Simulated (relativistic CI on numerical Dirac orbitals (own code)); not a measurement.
Radial Dirac CI calculation of Mg⁴⁺.

Command:

```sh
python run_levels.py task.json out
```

Input:

```
atom Mg  Z=12  charge=4  electrons=8
nucleus A=24  rms_radius_fm=3.0570
hamiltonian dirac-coulomb  breit=on  qed=off  c_scale=1.25
orbitals kli  potential=per-configuration
slater_scale 1
correlation none
mixing on
grid step=0.006 r_max=20.6
scf mixing=0.4 start=green max_iterations=150 tolerance=2e-08 node_fill=0.05
configurations
  [He] 2s2 2p4
  [He] 2s 2p5
  [He] 2p6
  [He] 2s2 2p3 3s
  [He] 2s2 2p3 3p
end
```

Output:

```
SCF 1: [He] 2s2 2p4
 iter      energy (Ha)   residual   last orbital (Ha)
    1      -189.527841   1.25e+00     -8.46553
    2      -191.431424   6.35e-01     -6.81333
    3      -192.097371   3.13e-02     -5.33575
    4      -192.100818   1.58e-02     -5.41535
    5      -192.100975   1.82e-04     -5.37409
    6      -192.100977   2.54e-04     -5.37445
    7      -192.100976   1.01e-06     -5.37377
    8      -192.100976   7.59e-07     -5.37378
    9      -192.100976   4.43e-08     -5.37378
   10      -192.100976   5.60e-10     -5.37378
SCF 2: [He] 2s 2p5
 iter      energy (Ha)   residual   last orbital (Ha)
    1      -187.770759   1.30e+00     -8.46553
    2      -189.965539   6.56e-01     -6.71716
    3      -190.708452   3.60e-02     -5.19939
    4      -190.712965   1.78e-02     -5.28941
    5      -190.713201   3.00e-04     -5.24275
    6      -190.713204   2.91e-04     -5.24355
    7      -190.713204   1.47e-05     -5.24278
    8      -190.713205   1.37e-06     -5.24282
    9      -190.713205   3.86e-08     -5.24282
   10      -190.713205   5.69e-09     -5.24282
SCF 3: [He] 2p6
 iter      energy (Ha)   residual   last orbital (Ha)
    1      -185.696685   1.36e+00     -8.46553
    2      -188.247444   6.72e-01     -6.62330
    3      -189.067820   4.61e-02     -5.07275
    4      -189.075653   3.08e-02     -5.19756
    5      -189.076780   8.65e-04     -5.12672
    6      -189.076778   3.73e-04     -5.12568
    7      -189.076776   1.24e-05     -5.12473
    8      -189.076776   3.49e-06     -5.12475
    9      -189.076776   7.38e-08     -5.12476
   10      -189.076776   1.06e-08     -5.12476
SCF 4: [He] 2s2 2p3 3s
 iter      energy (Ha)   residual   last orbital (Ha)
    1      -187.303040   1.10e+00     -2.61712
    2      -188.457518   5.76e-01     -2.34978
    3      -188.882808   2.04e-02     -2.10383
    4      -188.883442   1.52e-02     -2.09997
    5      -188.883749   9.90e-04     -2.08845
    6      -188.883747   6.29e-05     -2.08806
    7      -188.883747   3.01e-06     -2.08796
    8      -188.883747   3.32e-07     -2.08796
    9      -188.883747   3.85e-08     -2.08796
   10      -188.883747   2.25e-10     -2.08796
SCF 5: [He] 2s2 2p3 3p
 iter      energy (Ha)   residual   last orbital (Ha)
    1      -186.952997   1.13e+00     -2.36853
    2      -188.164623   5.84e-01     -2.07194
    3      -188.585125   2.37e-02     -1.81433
    4      -188.587824   1.60e-02     -1.80823
    5      -188.588012   9.76e-04     -1.79463
    6      -188.587983   7.05e-05     -1.79445
    7      -188.587985   4.55e-06     -1.79434
    8      -188.587985   6.99e-07     -1.79434
    9      -188.587985   6.73e-08     -1.79434
   10      -188.587985   1.30e-09     -1.79434
orbital energies (Ha): 1s -50.5828  2s -6.5546  2p1/2 -5.3822  2p3/2 -5.3738
configuration averages (Ha): Dirac-Coulomb, Breit, QED
  2s2 2p4                       -192.100976    0.019263    0.000000
  2s 2p5                        -190.713205    0.019288    0.000000
  2p6                           -189.076776    0.019388    0.000000
  2s2 2p3 3s                    -188.883747    0.018677    0.000000
  2s2 2p3 3p                    -188.587985    0.018655    0.000000
levels: no., configuration, term, J, E (cm-1), weight
   1 2s2 2p4                3P   2                0.0  1.00
   2 2s2 2p4                3P   1             1118.9  1.00
   3 2s2 2p4                3P   0             1603.6  1.00
   4 2s2 2p4                1D   2            37804.1  1.00
   5 2s2 2p4                1S   0            73785.7  0.97
   6 2s 2p5                 3P*  2           291576.1  1.00
   7 2s 2p5                 3P*  1           292604.2  1.00
   8 2s 2p5                 3P*  0           293155.0  1.00
   9 2s 2p5                 1P*  1           417920.4  1.00
  10 2s2 2p3 3s             5S*  2           660628.8  1.00
  11 2s2 2p3 3s             3S*  1           677305.1  1.00
  12 2p6                    1S   0           702600.6  0.97
  13 2s2 2p3 3s             3D*  3           723143.7  1.00
  14 2s2 2p3 3s             3D*  2           723184.9  1.00
lowest total energy -192.169860 Ha
end: converged
```

Against the reference input this run has: grid step 0.006, QED terms off, speed of light × 1.25. The reference run ends at -192.255244 Ha with Breit and QED terms. With a changed speed of light or nuclear radius the levels are not those of the real ion, and the QED model is not rescaled.

With so few configurations and no correlation, terms lie too far apart (by 10 to 50 % or more near neutrality), their order can be wrong, and levels of other configurations are missing.
